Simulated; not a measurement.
Input:

Input:
```yaml
crystal:
  periodic: [false, false, false]
  atoms:
    - {symbol: Si, position_ang: [-0.00000000, -0.00000000, -1.14275119]}
    - {symbol: Cl, position_ang: [0.00000000, 0.00000000, 0.94108922]}
basis:
  gaussian:
    orbitals: def2-TZVP
hamiltonian:
  xc: {name: wB97X-V}
magnetization: {spin_polarized: true, initial_magnetization: 1}
relax: {f_tol: 0.003, max_steps: 100}
```

Problem. Which total energy does the run end on?

Solution. -749.56195 Eh (wB97X-V/def2-TZVP). The basis has 74 functions.
